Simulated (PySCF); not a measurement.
## Predicted spectroscopic data

PySCF calculation with coordinates at the GFN2-xTB level and σ from GIAO-PBE0/pcSseg-1; non-relativistic Hamiltonian, fast rotation and ring inversion assumed for equivalent nuclei, a single conformation, isolated molecule.

δ = σ(ref) − σ, references computed at the same level: ¹H (σref 31.72) and ¹³C (σref 186.93) vs TMS. Where no couplings were computed, multiplicities follow the n + 1 count of equivalent neighbours, and m marks all less simple cases (inequivalent or close neighbours, rings, F or P nearby). Shifts are as computed. Against solution values, carbons near 30 ppm lie about +3 ppm off and those near 130 ppm about +5 ppm. Of 1309 compounds with measured shifts, 239 miss one by over three times the rms of a fit or turn the order of signals round; such compounds aren't used in these exercises. OH and NH positions are gas-phase values without hydrogen bonding to other molecules.

Compound 1 (C3H12N2OSi3). ¹H NMR (600 MHz, computed): δ 7.42 (m, 1H), 7.31 (m, 1H), 5.32 (m, 1H), 5.27 (m, 1H), 5.23 (d, 1H), 5.13 (m, 1H), 5.07 (d, 1H), 2.72 (s, 3H), 0.46 (br s, 1H), 0.08 (br s, 1H). ¹³C{¹H} NMR (computed): δ 157.7, 156.2, 27.9. Structure: SMILES N(C)[SiH2]O[Si@H]1C=C[SiH2]N1.

Compound 2 (C5H12Si). ¹H NMR (600 MHz, computed): δ 5.68 (q, 1H), 3.83 (t, 3H), 1.80 (q, 2H), 1.73 (s, 3H), 1.65 (d, 3H). ¹³C{¹H} NMR (computed): δ 143.4 (C), 124.9 (CH), 26.0 (CH2), 19.9 (CH3), 15.7 (CH3). Structure: SMILES C/C=C(\C)C[SiH3].

Timing: of two timed runs behind this (PBE0/pcSseg-1 NMR shielding; inputs of 18 to 21 atoms), the shorter took 38 s of wall time and the longer 97 s, on one thread of Arm Neoverse N1. The hosts were shared, so the times are rough.
